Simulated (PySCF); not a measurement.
The dipole of `FC(F)[C@@H]1CO[C@H](F)C1` from its density and from atomic charges.

Coordinates (PBE0-D3(BJ)/def2-SVP, Å) and charges (e) from the PBE0/pcSseg-1 density (PySCF):

```
atom       x       y       z  Mulliken      IAO  Hirshfeld  ESP-fitted
  F1  -1.034  -2.210  -1.123   -0.3049  -0.3078    -0.1027     -0.2595
  C2  -0.044  -1.287  -1.074   +0.6034  +0.4440    +0.1416     +0.3960
  F3   1.116  -1.917  -1.371   -0.3021  -0.3048    -0.1006     -0.2332
  C4   0.035  -0.710   0.324   -0.4936  -0.1632    -0.0516     +0.0158
  C5  -1.242   0.045   0.709   +0.1644  -0.0675    +0.0062     +0.0193
  O6  -0.953   1.432   0.572   -0.4944  -0.3800    -0.1463     -0.3873
  C7   0.308   1.619   0.073   +0.4306  +0.3443    +0.1233     +0.4266
  F8   0.263   1.724  -1.309   -0.3366  -0.3456    -0.1227     -0.2759
  C9   1.099   0.381   0.447   -0.1944  -0.2972    -0.0838     -0.3968
 H10  -0.236  -0.526  -1.847   +0.1014  +0.1495    +0.0387     +0.0939
 H11   0.228  -1.561   0.995   +0.1461  +0.1576    +0.0490     +0.0793
 H12  -1.530  -0.147   1.755   +0.1262  +0.1486    +0.0484     +0.0852
 H13  -2.097  -0.226   0.069   +0.1359  +0.1507    +0.0444     +0.0868
 H14   0.705   2.576   0.445   +0.1166  +0.1534    +0.0530     +0.0685
 H15   1.438   0.469   1.490   +0.1437  +0.1541    +0.0542     +0.1472
 H16   1.976   0.221  -0.193   +0.1576  +0.1638    +0.0490     +0.1339
```

Task: What dipole does each set of charges give (1 e·Å = 4.803 D), and what does the density give?

Result: The full density gives (0.80, 0.35, 2.31) D, 2.47 D in size; dipole vectors point from the negative to the positive end.

| scheme | μx | μy | μz | size (D) | share of the full size (%) | angle to the full dipole (°) |
| --- | --- | --- | --- | --- | --- | --- |
| Mulliken | 0.79 | 1.16 | 2.84 | 3.17 | 128 | 14 |
| IAO | 0.95 | 1.12 | 3.51 | 3.81 | 154 | 10 |
| Hirshfeld | 0.38 | 0.38 | 1.43 | 1.53 | 62 | 8 |
| ESP-fitted | 0.81 | 0.38 | 2.32 | 2.48 | 101 | 1 |

Task: Which set comes closest?

Result: Length of the difference vector: ESP-fitted 0.04 D, Mulliken 0.97 D, Hirshfeld 0.98 D, IAO 1.44 D. Closest: ESP-fitted. The schemes that divide the density aren't constrained to reproduce the dipole.

Task: What is left for the Hirshfeld atoms' own dipoles?

Result: The shares of the density sum to the whole, so what Σ q r misses lies in dipoles about the nuclei. The atomic dipoles sum to (0.80, 0.35, 2.31) − (0.38, 0.38, 1.43) = (0.42, -0.03, 0.88) D, 0.98 D in size.

Task: With the origin at the mean of the coordinates, (0.002, -0.007, -0.002) Å, which are the largest single terms, by size, of the Mulliken dipole along the direction of the full one?

Result: C2 -3.47, F1 +2.48, F3 +1.72, F8 +1.44, H15 +1.33 D; all 16 atoms together +3.08 D. The single terms depend on the origin, their sum doesn't.

Task: Give the size of the full dipole in other units.

Result: 2.47 D = 0.971 au = 0.514 e·Å = 8.23 × 10⁻³⁰ C·m.

One conformer (not necessarily the lowest) at the PBE0-D3(BJ)/def2-SVP geometry, without solvent, vibrations or thermal averaging.

The PBE0/pcSseg-1 NMR shielding run behind this (16 atoms in its input) took 34 s of wall time on one thread of Arm Neoverse V1, with a peak memory of 0.98 GiB. The host was shared with other jobs.
